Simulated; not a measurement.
Reactions of C₂H₆AlI (`C[CH2][AlH][I]`).

Computed with an electronic-structure code on PBE0-D4/def2-TZVP structures; ΔE is electronic, products minus reactants. CCSD(T)/CBS is the MP2 limit (def2-TZVPP, def2-QZVPP) plus CCSD(T) − MP2 in def2-TZVPP, frozen cores. This one scheme is used for every species, atoms too. Open shells (•) are unrestricted, without spin–orbit coupling. Spin–orbit coupling would lower the free atoms: a little for Al, C; strongly for I. Elements past krypton have def2 core potentials. For Br, I, Se outer-core shells are correlated without core-valence functions, so the limit isn't a true one: a few kJ/mol of doubt a bond, and 10 to 20 or more in all where bonds break to atoms. Scalar relativity is left out up to krypton. One conformer a species, not always the lowest.

Problem. Order these by ΔE at CCSD(T)/CBS, lowest first. (An estimate is asked.)
A. `C[CH2][AlH][I]` → `[AlH2][I]` + `C=C`
B. `C[CH2][AlH][I]` + `C=N` → `C=[N][AlH][CH2]C` + HI
C. `C[CH2][AlH][I]` + H–F → `F[CH2][AlH][I]` + CH₄
D. `C[CH2][AlH][I]` + H₂Se → `C[CH2][AlH][SeH]` + HI
E. `C[CH2][AlH][I]` → Al• + 2 C• + 6 H• + I•
F. `C[CH2][AlH][I]` + `O[SiH3]` → `C[CH2][AlH][O][SiH3]` + HI
G. `C[CH2][AlH][I]` + `CCO` → `CC[O][AlH][I]` + `CC`
H. `C[CH2][AlH][I]` + HBr → `C[CH2][AlH][Br]` + HI

Solution. G (-151.4 kJ/mol), H (-7.5 kJ/mol), F (+0.6 kJ/mol), D (+33.7 kJ/mol), C (+66.6 kJ/mol), B (+91.1 kJ/mol), A (+140.8 kJ/mol), E (+3422.6 kJ/mol).

Largest T1 diagnostic: 0.018, for Al•.

Wall-clock times of runs on species here (2 to 14 atoms): PBE0-D4/def2-TZVPP single point (18 runs), 0.15 to 4.5 s each; MP2/def2-QZVPP single point (9 runs), 4.3 to 32 s each. They ran on 2 to 4 threads of various AMD EPYC and Arm Neoverse processors (where recorded). Some hosts were shared, and the program was a development build.
